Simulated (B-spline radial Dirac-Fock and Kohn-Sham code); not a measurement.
What relativity does to the binding energies of No⁶⁺

System: No⁶⁺, configuration [Rn] 5f10.

Both columns are ΔSCF binding energies of the configuration average from a radial finite-basis atomic code: non-relativistic Hartree-Fock with a point nucleus, and Dirac-Fock with a finite nucleus and the Coulomb interaction alone, averaged over the two j levels with weights 2j+1.

```
shell  Hartree-Fock (eV)  Dirac-Fock (eV)  shift (eV)  shift (%)
   1s           125228.2         150366.8   +25138.57     +20.07
   2s            22405.5          29491.2    +7085.75     +31.63
   2p            21727.7          24197.1    +2469.40     +11.37
   3s             5968.4           7823.0    +1854.57     +31.07
   3p             5630.4           6348.0     +717.60     +12.75
   3d             5005.3           4973.6      -31.68      -0.63
   4s             1688.5           2216.1     +527.58     +31.24
   4p             1525.5           1723.3     +197.76     +12.96
   4d             1222.1           1209.6      -12.44      -1.02
   4f              796.7            737.3      -59.47      -7.46
   5s              458.4            598.5     +140.12     +30.57
   5p              388.8            435.3      +46.52     +11.96
   5d              263.5            255.4       -8.09      -3.07
   5f              113.0            99.31      -13.73     -12.15
   6s              128.0            158.1      +30.13     +23.54
   6p              103.1            111.0       +7.96      +7.72
```

Relativity binds 1s, 2s, 2p, 3s, 3p, 4s, 4p, 5s, 5p, 6s, 6p more strongly, among those listed most of all 2s in relative terms, and 3d, 4d, 4f, 5d, 5f more weakly, because the contracted s and p shells screen the nucleus better.

Values without a named source are computed, but for edge energies of neutral atoms, which are taken from tables.
